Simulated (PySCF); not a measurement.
Species: C3H9AlS.
Bonds: C1–C2, C2–C3, C2–S4, S4–Al5. Hydrogens: H6, H7, H8 on C1; H9 on C2; H10, H11, H12 on C3; H13, H14 on Al5.

Computed with PBE0-D3(BJ)/def2-SVP geometry optimisation, gas phase (PySCF 2.14.0).

Question: Give the optimised bond lengths and angles.

Answer: 
```csv
bond,length (Å)
"C1–C2, C2–C3",1.519
C2–S4,1.856
S4–Al5,2.173
C1–H6 and 5 like bonds,1.101
C2–H9,1.102
"Al5–H13, Al5–H14",1.587
```

Bonds in one row agree within 0.01 Å and their mean is given. A selection of angles:
```csv
angle,degrees
C2–C1–H6,110.8
C2–C1–H8,110.2
H6–C1–H7,107.9
C1–C2–C3,112.7
C1–C2–S4,108.4
C1–C2–H9,109.2
C3–C2–S4,109.8
S4–C2–H9,107.4
C2–S4–Al5,102.6
S4–Al5–H13,118.0
H13–Al5–H14,124.9
```

Dihedral angles: C1–C2–S4–Al5 134° (anticlinal). The mirror-image conformer, all signs reversed, is as good.

Al5 (aluminium bonded to S and 2 H) is planar (angles 124.9°, 118.0° and 117.1°, sum 360.0°, 0.00 Å off the plane of its three neighbours). S4 (sulfur bonded to Al and C) is bent (angle 102.6°).

Point group: C1 (no symmetry element, even within 0.4 Å). No PBE0-D3(BJ)/def2-SVP frequencies stand behind this structure, so it isn't proved a minimum. The numbers are those of one conformer (C1–C2–S4–Al5 134°, C2–S4–Al5–H -2° and 179°).

The PBE0-D3(BJ)/def2-SVP geometry optimisation behind this (14 atoms in its input) needed 82 s on one thread of Arm Neoverse V1, with a peak memory of 0.52 GiB. The host was shared with other jobs, which can slow a run.
